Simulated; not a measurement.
Q: Method: scalar-relativistic Kohn-Sham, exchange-only LDA, spin-polarised, spherical densities, finite nucleus; open shells are filled with parallel spins first (spin-orbit coupling, left out, can overturn this in heavy ions); Fermi nuclear charge, rms radius of each element as measured or else 0.836 A^(1/3) + 0.57 fm; computed with a radial shooting solver on a logarithmic mesh with Libxc functionals. Response by self-consistent Sternheimer equations with the Hartree and adiabatic exchange-only LDA kernel, the relativistic mass of each level held fixed and spin-orbit coupling left out. For heavy and open-shell atoms this level of theory can miss by tens of per cent. Rank Sm, Cr+, W+, Bk (NIST ground configurations) by static dipole polarisability, largest first.

A: Sm 195.5, Bk 140.1, W+ 35.18, Cr+ 16.72 bohr^3.

Timing: 4 timed runs behind this needed 0.54 to 4.5 s of wall time each, on one thread (processor not recorded).
